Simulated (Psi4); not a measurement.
Someone meant to run M06-L/def2-SVP run with Psi4 on Cl2Pb, singlet, geometry from GFN2-xTB (such geometries of metal compounds can be far from the true shape) (core potentials on Pb).

Input for Psi4:
```
memory 2 GB

molecule mol {
0 1
Pb
Cl 1 2.481307
Cl 1 2.481307 2 100.788586
}

set basis def2-svp
set reference rks

energy('m06-lx')
print_variables()
```

The log (banner, timings and long lists left out):

```
Traceback (most recent call last):
  File "psi4", line 375, in <module>
  File "<string>", line 24, in <module>
  File "site-packages/psi4/driver/driver.py", line 461, in energy
  File "site-packages/psi4/driver/task_planner.py", line 255, in task_planner
  File "site-packages/psi4/driver/driver_util.py", line 222, in negotiate_derivative_type
  File "site-packages/psi4/driver/driver_util.py", line 358, in highest_analytic_derivative_available

psi4.driver.p4util.exceptions.MissingMethodError: Method=m06-lx is not available for any derivative level. Did you mean? m06l m06-l m05-2x m06-d3 m062x m06-2x m06-hf m08-hx

Printing out the relevant lines from the Psithon --> Python processed input file:
    Cl 1 2.481307 2 100.788586
    ""","mol")
    core.IO.set_default_namespace("mol")
    core.set_global_option("BASIS", "def2-svp")
    core.set_global_option("REFERENCE", "rks")
--> energy('m06-lx')
    print_variables()

!----------------------------------------------------------------------------------!
!                                                                                  !
!  Method=m06-lx is not available for any derivative level. Did you mean? m06l     !
!     m06-l m05-2x m06-d3 m062x m06-2x m06-hf m08-hx                               !
!                                                                                  !
!----------------------------------------------------------------------------------!
```

### Question
What went wrong, and how is it mended?

### Answer
The functional is misspelt as m06-lx. The program stops before any SCF cycle: `psi4.driver.p4util.exceptions.MissingMethodError: Method=m06-lx is not available for any derivative level. Did you mean? m06l m06-l m05-2x m06-d3 m062x m06-2x m06-hf m08-hx`. Mend: type m06-l.
```diff
-energy('m06-lx')
+energy('m06-l')
 print_variables()
```
The mended run converges to -1113.22705 Eh.
